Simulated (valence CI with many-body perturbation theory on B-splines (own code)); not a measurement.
## Energy levels of Es75+

Calculated by configuration interaction combined with many-body perturbation theory (CI+MBPT): six valence electrons over a frozen Dirac-Fock core [Ar], radial functions for each j: 7 s, 7 p, 8 d, 6 f, 4 g, 1 h, with the one-electron correlation potential Σ1, the two-electron term Σ2, the three-electron term Σ3, Breit, model QED; selected CI, second order for the rest, scaled by the run's own slope (own B-spline code, finite nucleus).

The last digits are not significant, and no measured levels were compared; by estimate large intervals hold to a few tenths of a per cent, small ones and those within an open d or f shell to about a per cent. Among the levels kept, up to 590 cm⁻¹ of a level comes from second order outside the variational space, and about a tenth of that is noise between levels of different J, which matters for small intervals. The list stops below the first excitations out of the core. Only levels of the ground parity were solved; by the run's estimate the other parity begins above the list, which can be wrong where configurations are misplaced.

Levels 1 to 15 of 15, with energies above the lowest level, (3d3/2^4 3d5/2^2) J=4. "Leading %" is the weight of the configuration and term that name the level; weights of strongly mixed levels are sums over their largest components and can fall short, and the name can then belong to a minority configuration. In the jj column 3d3/2^4 stands for four electrons in 3d with j = 3/2. Lifetimes count E1, E2, E3, M1 and M2 decay at the calculated energies, and are blank where another channel may lead or the interval is too uncertain; long ones can be off by a factor of two.

| No. | Configuration | Term | J | E (eV) | Leading % | Leading jj | Lifetime |
| --- | --- | --- | --- | --- | --- | --- | --- |
| 1 | 3d⁶ | ³F | 4 | 0.00 | 43 | 3d3/2^4 3d5/2^2 (100 %) |  |
| 2 | 3d⁶ | ³P | 2 | 12.93 | 35 | 3d3/2^4 3d5/2^2 (100 %) | 12.8 s |
| 3 | 3d⁶ | ³P | 0 | 43.67 | 59 | 3d3/2^4 3d5/2^2 (99 %) | 43.2 ms |
| 4 | 3d⁶ | ⁵D | 4 | 268.23 | 47 | 3d3/2^3 3d5/2^3 (100 %) | 4.75 ns |
| 5 | 3d⁶ | ⁵D | 3 | 268.82 | 52 | 3d3/2^3 3d5/2^3 (100 %) | 4.05 ns |
| 6 | 3d⁶ | ⁵D | 1 | 276.76 | 39 | 3d3/2^3 3d5/2^3 (100 %) | 3.49 ns |
| 7 | 3d⁶ | ³H | 6 | 277.07 | 62 | 3d3/2^3 3d5/2^3 (100 %) | 86.5 μs |
| 8 | 3d⁶ | ³G | 5 | 278.27 | 63 | 3d3/2^3 3d5/2^3 (100 %) | 22.5 ns |
| 9 | 3d⁶ | ³F | 2 | 290.83 | 46 | 3d3/2^3 3d5/2^3 (100 %) | 7.77 ns |
| 10 | 3d⁶ | ³D | 3 | 292.71 | 35 | 3d3/2^3 3d5/2^3 (100 %) | 14.6 ns |
| 11 | 3d⁶ | ³P | 0 | 304.81 | 52 | 3d3/2^3 3d5/2^3 (99 %) |  |
| 12 | 3d⁶ | ¹G | 4 | 313.60 | 51 | 3d3/2^3 3d5/2^3 (100 %) | 557 ns |
| 13 | 3d⁶ | ³F | 3 | 316.65 | 59 | 3d3/2^3 3d5/2^3 (100 %) | 20.9 ns |
| 14 | 3d⁶ | ³P | 1 | 316.77 | 76 | 3d3/2^3 3d5/2^3 (100 %) | 9.65 ns |
| 15 | 3d⁶ | ¹D | 2 | 317.54 | 32 | 3d3/2^3 3d5/2^3 (99 %) | 68.3 ns |

The ionisation energy to 3d⁵ ²D5/2 of the next ion comes out as 9722.1 eV (NIST: 9720 ± 100 eV (theoretical)). All 15 levels together are meant to be complete up to 385.32 eV.

Time and hardware: the calculation behind this took 3.1 min of wall time on one thread of Intel Xeon at 2.3 GHz. The host was shared, so the time is rough.
